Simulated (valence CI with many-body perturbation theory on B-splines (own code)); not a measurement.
# E1 transitions of Pa⁸⁵⁺

Computed by relativistic CI+MBPT: four valence electrons over a frozen Dirac-Fock core [He], a basis of 11 s, 11 p, 9 d, 7 f, 5 g, 2 h, 1 i functions for each j, with the one-electron correlation potential Σ1, the two-electron term Σ2, the three-electron term Σ3, Breit, model QED; selected CI, second order for the rest (own B-spline code, finite nucleus).

No measured spectrum was set against this ion. As an estimate, large intervals hold to a few tenths of a per cent, small ones and those within an open d or f shell to about a per cent. Among the levels kept, up to 310 cm⁻¹ of a level comes from second order outside the variational space, and about a tenth of that is noise between levels of different J, which matters for small intervals.

Lines 201 to 250 of 254 in falling wavelength, among levels below 22846 eV, chosen from the strongest by gf and those to the six lowest levels. Wavelengths and rates use the calculated energies. Electric multipoles are in the length gauge, E1 and E2 with the static RPA response of the core. Weak lines are less certain than strong ones. Lines between different terms over intervals too small for the method are left out, as are lines whose strength nearly cancels. The highest levels of a list are the least certain.

Levels are named by their leading jj configuration (3d3/2^4 stands for four electrons in 3d with j = 3/2), which in mixed levels can hold well under half, so a name can repeat and another be missing. Letters in brackets count levels of one name in rising energy.

```tsv
λ vac (nm)	Upper	Lower	A (s⁻¹)	S (a.u.)
0.06936	(2p1/2^2 2p3/2 3p1/2) J=2	(2s 2p1/2^2 2p3/2) J=2	1.02e+15	8.39e-04
0.06936	(2p1/2^2 2p3/2 3p1/2) J=1	(2s 2p1/2^2 2p3/2) J=2	1.68e+15	8.32e-04
0.06933	(2s 2p1/2 2p3/2 3p1/2) J=0	(2s^2 2p1/2 2p3/2) J=1	1.27e+15	2.09e-04
0.06933	(2s 2p1/2 2p3/2 3p1/2) J=1 [b]	(2s^2 2p1/2 2p3/2) J=1	7.84e+14	3.87e-04
0.06932	(2s 2p1/2 2p3/2 3p1/2) J=2 [c]	(2s^2 2p1/2 2p3/2) J=1	2.20e+14	1.81e-04
0.06910	(2s 2p1/2 2p3/2 3p1/2) J=1 [c]	(2s^2 2p1/2 2p3/2) J=2	7.18e+14	3.51e-04
0.06904	(2s 2p1/2 2p3/2 3p1/2) J=1 [c]	(2s^2 2p1/2 2p3/2) J=1	1.34e+14	6.51e-05
0.06880	(2s^2 2p3/2 3p3/2) J=1	(2s 2p1/2^2 2p3/2) J=1	8.56e+12	4.13e-06
0.06865	(2s^2 2p3/2 3p3/2) J=2	(2s 2p1/2^2 2p3/2) J=1	5.49e+12	4.39e-06
0.06851	(2s^2 2p3/2 3p3/2) J=0	(2s 2p1/2^2 2p3/2) J=1	9.73e+12	1.54e-06
0.06836	(2s^2 2p3/2 3p3/2) J=3	(2s 2p1/2^2 2p3/2) J=2	9.55e+12	1.05e-05
0.06820	(2s^2 2p3/2 3p3/2) J=2	(2s 2p1/2^2 2p3/2) J=2	4.97e+12	3.89e-06
0.06817	(2p1/2^2 2p3/2 3s) J=2	(2s^2 2p1/2 2p3/2) J=1	1.57e+12	1.23e-06
0.06731	(2s 2p1/2 2p3/2 3d3/2) J=2 [a]	(2s 2p1/2^2 2p3/2) J=1	2.91e+13	2.19e-05
0.06729	(2s 2p1/2 2p3/2 3d3/2) J=1 [a]	(2s 2p1/2^2 2p3/2) J=1	9.64e+12	4.35e-06
0.06727	(2s 2p1/2 2p3/2 3d3/2) J=0	(2s 2p1/2^2 2p3/2) J=1	1.34e+13	2.02e-06
0.06703	(2s 2p1/2 2p3/2 3d3/2) J=1 [b]	(2s 2p1/2^2 2p3/2) J=1	6.15e+12	2.74e-06
0.06689	(2s 2p1/2 2p3/2 3d3/2) J=2 [a]	(2s 2p1/2^2 2p3/2) J=2	7.45e+14	5.50e-04
0.06686	(2s 2p1/2 2p3/2 3d3/2) J=1 [a]	(2s 2p1/2^2 2p3/2) J=2	2.67e+14	1.18e-04
0.06685	(2s 2p1/2 2p3/2 3d3/2) J=3 [a]	(2s 2p1/2^2 2p3/2) J=2	9.27e+14	9.57e-04
0.06669	(2s 2p1/2 2p3/2 3d3/2) J=3 [b]	(2s 2p1/2^2 2p3/2) J=2	3.89e+15	3.99e-03
0.06665	(2s 2p1/2 2p3/2 3d3/2) J=2 [b]	(2s 2p1/2^2 2p3/2) J=2	4.08e+15	2.98e-03
0.06661	(2s 2p1/2 2p3/2 3d3/2) J=1 [b]	(2s 2p1/2^2 2p3/2) J=2	4.51e+15	1.97e-03
0.06659	(2s^2 2p1/2 3d3/2) J=1	(2s^2 2p1/2^2) J=0	4.94e+15	2.16e-03
0.06641	(2s^2 2p3/2 3d3/2) J=2	(2s^2 2p1/2 2p3/2) J=2	1.89e+15	1.36e-03
0.06637	(2s^2 2p3/2 3d3/2) J=3	(2s^2 2p1/2 2p3/2) J=2	3.68e+15	3.72e-03
0.06635	(2s^2 2p3/2 3d3/2) J=1	(2s^2 2p1/2 2p3/2) J=2	6.41e+14	2.77e-04
0.06635	(2s^2 2p3/2 3d3/2) J=2	(2s^2 2p1/2 2p3/2) J=1	1.86e+15	1.34e-03
0.06629	(2s^2 2p3/2 3d3/2) J=1	(2s^2 2p1/2 2p3/2) J=1	3.12e+15	1.35e-03
0.06626	(2s^2 2p3/2 3d3/2) J=0	(2s^2 2p1/2 2p3/2) J=1	3.78e+15	5.43e-04
0.06579	(2s 2p1/2 2p3/2 3p3/2) J=3 [a]	(2s^2 2p1/2 2p3/2) J=2	5.60e+13	5.51e-05
0.06568	(2s 2p1/2 2p3/2 3p3/2) J=1 [a]	(2s^2 2p1/2 2p3/2) J=1	6.70e+14	2.81e-04
0.06567	(2s 2p1/2 2p3/2 3p3/2) J=2 [a]	(2s^2 2p1/2 2p3/2) J=2	1.32e+14	9.22e-05
0.06561	(2s 2p1/2 2p3/2 3p3/2) J=2 [a]	(2s^2 2p1/2 2p3/2) J=1	4.72e+14	3.29e-04
0.06557	(2s 2p1/2 2p3/2 3p3/2) J=2 [b]	(2s^2 2p1/2 2p3/2) J=2	4.89e+14	3.40e-04
0.06554	(2s 2p1/2 2p3/2 3p3/2) J=0 [a]	(2s^2 2p1/2 2p3/2) J=1	1.04e+15	1.45e-04
0.06552	(2s 2p1/2^2 3p3/2) J=1	(2s^2 2p1/2^2) J=0	1.05e+15	4.38e-04
0.06552	(2s 2p1/2 2p3/2 3p3/2) J=3 [b]	(2s^2 2p1/2 2p3/2) J=2	5.85e+14	5.68e-04
0.06551	(2s 2p1/2 2p3/2 3p3/2) J=2 [b]	(2s^2 2p1/2 2p3/2) J=1	1.07e+14	7.42e-05
0.06550	(2s 2p1/2 2p3/2 3p3/2) J=1 [b]	(2s^2 2p1/2 2p3/2) J=2	1.09e+15	4.54e-04
0.06545	(2s^2 2p3/2 3d5/2) J=2	(2s^2 2p1/2 2p3/2) J=2	4.91e+13	3.40e-05
0.06544	(2s 2p1/2 2p3/2 3p3/2) J=1 [b]	(2s^2 2p1/2 2p3/2) J=1	2.27e+13	9.40e-06
0.06539	(2s^2 2p3/2 3d5/2) J=2	(2s^2 2p1/2 2p3/2) J=1	1.71e+13	1.18e-05
0.06538	(2s^2 2p3/2 3d5/2) J=3	(2s^2 2p1/2 2p3/2) J=2	4.49e+13	4.34e-05
0.06532	(2s^2 2p3/2 3d5/2) J=1	(2s^2 2p1/2 2p3/2) J=2	9.65e+12	3.98e-06
0.06525	(2s 2p1/2 2p3/2 3p3/2) J=2 [c]	(2s^2 2p1/2 2p3/2) J=2	8.58e+13	5.88e-05
0.06524	(2s 2p1/2 2p3/2 3p3/2) J=3 [c]	(2s^2 2p1/2 2p3/2) J=2	4.10e+14	3.94e-04
0.06519	(2s 2p1/2 2p3/2 3p3/2) J=2 [c]	(2s^2 2p1/2 2p3/2) J=1	5.32e+14	3.64e-04
0.06516	(2s 2p1/2 2p3/2 3p3/2) J=2 [d]	(2s^2 2p1/2 2p3/2) J=2	3.89e+14	2.66e-04
0.06515	(2s 2p1/2 2p3/2 3p3/2) J=1 [c]	(2s^2 2p1/2 2p3/2) J=2	9.47e+13	3.88e-05
```

The run behind this took 3.1 min of wall time on one thread of Arm Neoverse V2. The host was shared with other jobs, which can slow a run.
